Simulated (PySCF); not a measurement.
Lowest empty level (eV) of eight silicon and germanium compounds: PBE beside PBE0, computed with PySCF for isolated molecules in the bases named; differences from unrounded values. The eight are the first of their class met in an unordered collection, after screening for sound electronic states; none was chosen by its value. Each molecule has one DFT geometry for both levels.

```json
[
 {"molecule": "C2H7NOSi2, SMILES N[Si@]1(O)C=C[SiH2]1", "basis": "def2-TZVP", "PBE0": "-0.68", "PBE": "-1.67", "difference": "-1.00"},
 {"molecule": "C2H9NSi3, SMILES [SiH3][Si@H]1CN=C[SiH2]1", "basis": "def2-TZVP", "PBE0": "-1.04", "PBE": "-2.09", "difference": "-1.06"},
 {"molecule": "Si(F)(OH)(NH2)2 (FH5N2OSi), SMILES N[Si](N)(O)F", "basis": "def2-TZVP", "PBE0": "0.67", "PBE": "-0.19", "difference": "-0.86"},
 {"molecule": "C2H6F2OSi, SMILES COC[SiH](F)F", "basis": "def2-TZVP", "PBE0": "0.48", "PBE": "-0.49", "difference": "-0.96"},
 {"molecule": "C3H5FOSi, SMILES C([Si@H](C#C)F)O", "basis": "def2-TZVP", "PBE0": "-0.84", "PBE": "-1.78", "difference": "-0.94"},
 {"molecule": "CH₈FN₃Si, SMILES N[Si](N)(N)CF", "basis": "def2-TZVP", "PBE0": "0.81", "PBE": "-0.01", "difference": "-0.81"},
 {"molecule": "Si(Cl)3(SMe) (CH3Cl3SSi), SMILES Cl[Si](SC)(Cl)Cl", "basis": "def2-TZVP", "PBE0": "-0.72", "PBE": "-1.68", "difference": "-0.95"},
 {"molecule": "C2H7FSi2, SMILES F[SiH2]/C=C\\[SiH3]", "basis": "def2-TZVP", "PBE0": "-1.30", "PBE": "-2.24", "difference": "-0.94"}
]
```

PBE lies below PBE0 in 8 and above it in 0 of the eight; the mean signed difference is -0.94 and the largest -1.06 eV.
